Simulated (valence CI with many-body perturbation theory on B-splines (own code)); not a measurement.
**No95+: electric-dipole lines**

Computed by relativistic CI+MBPT: five valence electrons over a frozen Dirac-Fock core [He], a basis of 9 s, 9 p, 8 d, 6 f, 3 g, 1 h functions for each j, with the one-electron correlation potential Σ1 (screened to all orders), the two-electron term Σ2, the three-electron term Σ3, Breit, model QED; selected single and double excitations, second order for the rest (own B-spline code, finite nucleus).

The last digits are not significant, and no measured levels were compared; by estimate large intervals hold to a few tenths of a per cent, small ones and those within an open d or f shell to about a per cent. Among the levels kept, up to 1500 cm⁻¹ of a level comes from second order outside the variational space, and about a tenth of that is noise between levels of different J, which matters for small intervals.

Lines 151 to 200 of 262 in falling wavelength, among levels below 1926.1 Ry, chosen from the strongest by gf and those to the six lowest levels. Wavelengths and rates use the calculated energies. Electric multipoles are in the length gauge, E1 and E2 with the static RPA response of the core. Weak lines are less certain than strong ones. Lines between different terms over intervals too small for the method are left out, as are lines whose strength nearly cancels. The highest levels of a list are the least certain.

Levels are named by their leading jj configuration (3d3/2^4 stands for four electrons in 3d with j = 3/2), which in mixed levels can hold well under half, so a name can repeat and another be missing. Letters in brackets count levels of one name in rising energy.

```
λ vac (Å)                               Upper                       Lower   A (s⁻¹)  S (a.u.) with core polarisation  S without
   0.7583     (2s^2 2p1/2 2p3/2 3s) J=3/2 [b]  (2s^2 2p1/2 2p3/2^2) J=3/2  1.48e+14                         1.28e-04   1.28e-04
   0.7542     (2s 2p1/2^2 2p3/2 3s) J=3/2 [b]  (2s 2p1/2^2 2p3/2^2) J=5/2  7.51e+13                         6.36e-05   6.36e-05
   0.7321  (2s 2p1/2^2 2p3/2 3p1/2) J=3/2 [a]  (2s^2 2p1/2 2p3/2^2) J=1/2  1.38e+11                         1.07e-07   1.07e-07
   0.7282      (2s 2p1/2^2 2p3/2 3p1/2) J=5/2  (2s^2 2p1/2 2p3/2^2) J=5/2  3.33e+11                         3.81e-07   3.81e-07
   0.7280  (2s 2p1/2^2 2p3/2 3p1/2) J=3/2 [a]  (2s^2 2p1/2 2p3/2^2) J=5/2  6.55e+10                         4.99e-08   4.99e-08
   0.7275      (2s 2p1/2^2 2p3/2 3p1/2) J=5/2  (2s^2 2p1/2 2p3/2^2) J=3/2  4.72e+10                         5.38e-08   5.37e-08
   0.7273  (2s 2p1/2^2 2p3/2 3p1/2) J=3/2 [a]  (2s^2 2p1/2 2p3/2^2) J=3/2  1.72e+12                         1.31e-06   1.31e-06
   0.7262      (2s 2p1/2^2 2p3/2 3p1/2) J=1/2  (2s^2 2p1/2 2p3/2^2) J=1/2  1.39e+11                         5.25e-08   5.25e-08
   0.7262  (2s 2p1/2^2 2p3/2 3p1/2) J=3/2 [b]  (2s^2 2p1/2 2p3/2^2) J=1/2  4.92e+11                         3.72e-07   3.71e-07
   0.7221  (2s 2p1/2^2 2p3/2 3p1/2) J=3/2 [b]  (2s^2 2p1/2 2p3/2^2) J=5/2  7.41e+11                         5.51e-07   5.51e-07
   0.7215      (2s 2p1/2^2 2p3/2 3p1/2) J=1/2  (2s^2 2p1/2 2p3/2^2) J=3/2  4.75e+11                         1.76e-07   1.76e-07
   0.7214  (2s 2p1/2^2 2p3/2 3p1/2) J=3/2 [b]  (2s^2 2p1/2 2p3/2^2) J=3/2  6.47e+11                         4.80e-07   4.79e-07
   0.7010          (2s^2 2p1/2^2 4p3/2) J=3/2  (2s 2p1/2^2 2p3/2^2) J=5/2  6.76e+10                         4.60e-08   4.60e-08
   0.7000  (2s^2 2p1/2 2p3/2 3p3/2) J=1/2 [a]  (2s 2p1/2^2 2p3/2^2) J=1/2  5.46e+11                         1.85e-07   1.85e-07
   0.6998  (2s^2 2p1/2 2p3/2 3p3/2) J=3/2 [a]  (2s 2p1/2^2 2p3/2^2) J=1/2  1.19e+11                         8.03e-08   8.04e-08
   0.6981  (2s^2 2p1/2 2p3/2 3p3/2) J=3/2 [b]  (2s 2p1/2^2 2p3/2^2) J=1/2  5.61e+10                         3.77e-08   3.76e-08
   0.6962  (2s^2 2p1/2 2p3/2 3p3/2) J=1/2 [b]  (2s 2p1/2^2 2p3/2^2) J=1/2  3.95e+11                         1.32e-07   1.32e-07
   0.6934  (2s^2 2p1/2 2p3/2 3p3/2) J=5/2 [a]  (2s 2p1/2^2 2p3/2^2) J=5/2  4.10e+11                         4.05e-07   4.04e-07
   0.6930  (2s^2 2p1/2 2p3/2 3p3/2) J=3/2 [a]  (2s 2p1/2^2 2p3/2^2) J=5/2  2.13e+11                         1.40e-07   1.40e-07
   0.6930      (2s^2 2p1/2 2p3/2 3p3/2) J=7/2  (2s 2p1/2^2 2p3/2^2) J=5/2  4.07e+10                         5.35e-08   5.36e-08
   0.6912  (2s^2 2p1/2 2p3/2 3p3/2) J=5/2 [b]  (2s 2p1/2^2 2p3/2^2) J=5/2  2.88e+11                         2.82e-07   2.81e-07
   0.6909          (2s^2 2p1/2^2 4f5/2) J=5/2  (2s 2p1/2^2 2p3/2^2) J=5/2  1.55e+11                         1.52e-07   1.52e-07
   0.6876          (2s^2 2p1/2^2 4f7/2) J=7/2  (2s 2p1/2^2 2p3/2^2) J=5/2  1.89e+12                         2.43e-06   2.43e-06
   0.6807          (2s^2 2p1/2^2 4d3/2) J=3/2  (2s^2 2p1/2 2p3/2^2) J=1/2  7.70e+11                         4.80e-07   4.80e-07
   0.6765          (2s^2 2p1/2^2 4d3/2) J=3/2  (2s^2 2p1/2 2p3/2^2) J=3/2  7.35e+10                         4.49e-08   4.49e-08
   0.6737  (2s 2p1/2^2 2p3/2 3d3/2) J=3/2 [a]  (2s 2p1/2^2 2p3/2^2) J=1/2  3.89e+14                         2.35e-04   2.35e-04
   0.6733  (2s 2p1/2^2 2p3/2 3d3/2) J=1/2 [a]  (2s 2p1/2^2 2p3/2^2) J=1/2  2.31e+14                         6.96e-05   6.96e-05
   0.6703          (2s^2 2p1/2^2 4d5/2) J=5/2  (2s^2 2p1/2 2p3/2^2) J=5/2  3.24e+11                         2.89e-07   2.89e-07
   0.6697          (2s^2 2p1/2^2 4d5/2) J=5/2  (2s^2 2p1/2 2p3/2^2) J=3/2  6.52e+12                         5.80e-06   5.81e-06
   0.6697  (2s^2 2p1/2 2p3/2 3d3/2) J=3/2 [a]  (2s^2 2p1/2 2p3/2^2) J=1/2  2.11e+14                         1.25e-04   1.25e-04
   0.6692  (2s^2 2p1/2 2p3/2 3d3/2) J=1/2 [a]  (2s^2 2p1/2 2p3/2^2) J=1/2  3.61e+14                         1.07e-04   1.07e-04
   0.6689  (2s 2p1/2^2 2p3/2 3d3/2) J=3/2 [b]  (2s 2p1/2^2 2p3/2^2) J=3/2  5.81e+14                         3.43e-04   3.44e-04
   0.6688  (2s 2p1/2^2 2p3/2 3d3/2) J=3/2 [b]  (2s 2p1/2^2 2p3/2^2) J=1/2  1.56e+14                         9.24e-05   9.24e-05
   0.6688  (2s 2p1/2^2 2p3/2 3d3/2) J=5/2 [b]  (2s 2p1/2^2 2p3/2^2) J=3/2  1.71e+14                         1.52e-04   1.52e-04
   0.6683  (2s^2 2p1/2 2p3/2 3d3/2) J=3/2 [b]  (2s^2 2p1/2 2p3/2^2) J=1/2  3.84e+14                         2.26e-04   2.26e-04
   0.6682  (2s 2p1/2^2 2p3/2 3d3/2) J=1/2 [b]  (2s 2p1/2^2 2p3/2^2) J=3/2  5.60e+14                         1.65e-04   1.65e-04
   0.6681  (2s 2p1/2^2 2p3/2 3d3/2) J=1/2 [b]  (2s 2p1/2^2 2p3/2^2) J=1/2  4.29e+14                         1.26e-04   1.26e-04
   0.6678  (2s 2p1/2^2 2p3/2 3d3/2) J=5/2 [a]  (2s 2p1/2^2 2p3/2^2) J=5/2  5.22e+14                         4.60e-04   4.60e-04
   0.6677  (2s^2 2p1/2 2p3/2 3d3/2) J=1/2 [b]  (2s^2 2p1/2 2p3/2^2) J=1/2  2.25e+14                         6.61e-05   6.62e-05
   0.6675      (2s 2p1/2^2 2p3/2 3d3/2) J=7/2  (2s 2p1/2^2 2p3/2^2) J=5/2  2.42e+14                         2.84e-04   2.84e-04
   0.6675          (2s^2 2p1/2^2 3d3/2) J=3/2  (2s^2 2p1/2^2 2p3/2) J=3/2  9.62e+14                         5.65e-04   5.65e-04
   0.6675  (2s 2p1/2^2 2p3/2 3d3/2) J=3/2 [a]  (2s 2p1/2^2 2p3/2^2) J=5/2  8.97e+14                         5.26e-04   5.26e-04
   0.6663  (2s^2 2p1/2 2p3/2 3d3/2) J=5/2 [a]  (2s^2 2p1/2 2p3/2^2) J=5/2  5.93e+14                         5.20e-04   5.20e-04
   0.6663  (2s^2 2p1/2 2p3/2 3d3/2) J=3/2 [a]  (2s^2 2p1/2 2p3/2^2) J=5/2  1.36e+14                         7.97e-05   7.97e-05
   0.6658      (2s^2 2p1/2 2p3/2 3d3/2) J=7/2  (2s^2 2p1/2 2p3/2^2) J=5/2  2.65e+14                         3.08e-04   3.08e-04
   0.6657  (2s^2 2p1/2 2p3/2 3d3/2) J=5/2 [a]  (2s^2 2p1/2 2p3/2^2) J=3/2  6.05e+11                         5.28e-07   5.28e-07
   0.6656  (2s^2 2p1/2 2p3/2 3d3/2) J=3/2 [a]  (2s^2 2p1/2 2p3/2^2) J=3/2  6.67e+14                         3.88e-04   3.89e-04
   0.6652  (2s^2 2p1/2 2p3/2 3d3/2) J=1/2 [a]  (2s^2 2p1/2 2p3/2^2) J=3/2  6.36e+14                         1.85e-04   1.85e-04
   0.6651  (2s^2 2p1/2 2p3/2 3d3/2) J=5/2 [b]  (2s^2 2p1/2 2p3/2^2) J=5/2  5.49e+13                         4.79e-05   4.79e-05
   0.6649  (2s^2 2p1/2 2p3/2 3d3/2) J=3/2 [b]  (2s^2 2p1/2 2p3/2^2) J=5/2  8.53e+14                         4.95e-04   4.95e-04
```

Run time: the calculation behind this took 2.4 min (wall time) on one thread of Arm Neoverse V2. The host was shared with other jobs.
